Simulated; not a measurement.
Results of a calculation; reference values are marked as such.
Q: The table gives one normalised radial function P(r) = r R(r) of At- in [Rn] (r in bohr). Code: a radial shooting solver on a logarithmic mesh with Libxc functionals. Model: scalar-relativistic Kohn-Sham, LDA (Slater exchange, Perdew-Wang correlation), spin-polarised, spherical densities, point nucleus; Watson sphere of charge +1 and radius 6.06 bohr.

r,P
0.0009413,0.0000
0.001096,0.0000
0.001276,0.0000
0.001497,0.0000
0.001743,0.0001
0.002029,0.0001
0.002362,0.0001
0.002772,0.0002
0.003227,0.0003
0.003757,0.0005
0.004409,0.0008
0.005132,0.0011
0.005975,0.0017
0.006956,0.0025
0.008162,0.0039
0.009502,0.0057
0.01106,0.0084
0.01288,0.0124
0.01511,0.0184
0.01759,0.0265
0.02048,0.0379
0.02384,0.0535
0.02798,0.0758
0.03257,0.1037
0.03792,0.1389
0.0445,0.1842
0.05181,0.2338
0.06031,0.2867
0.07021,0.3369
0.0824,0.3768
0.09592,0.3898
0.1117,0.3648
0.13,0.2902
0.1526,0.1530
0.1776,-0.0257
0.2068,-0.2278
0.2426,-0.4235
0.2825,-0.5437
0.3288,-0.5567
0.3828,-0.4391
0.4492,-0.1819
0.523,0.1488
0.6088,0.5009
0.7088,0.8056
0.8318,1.0141
0.9683,1.0775
1.127,1.0170
1.312,0.8662
1.54,0.6600
1.793,0.4633
2.087,0.2959
2.449,0.1658
2.851,0.0858
3.319,0.0395
3.864,0.0160
4.535,0.0053
5.279,0.0015
6.146,0.0004
7.155,0.0001
8.396,0.0000
9.775,0.0000

Which n and l does it have? It may be an empty orbital.

A: n = 5, l = 2: the number of nodes gives n - l - 1 = 2, the rise at small r (about r^(l+1), flatter next to the nucleus through relativity) gives l, and the extent must fit the shell. The curve is that of 5d. 5d: eigenvalue -36.625 eV, 2 radial nodes at r = 0.174, 0.490 bohr, <r> = 1.12 bohr, 90 % of the charge inside 1.67 bohr.

The calculation behind this took 0.58 s (wall time) on one thread (processor not recorded).
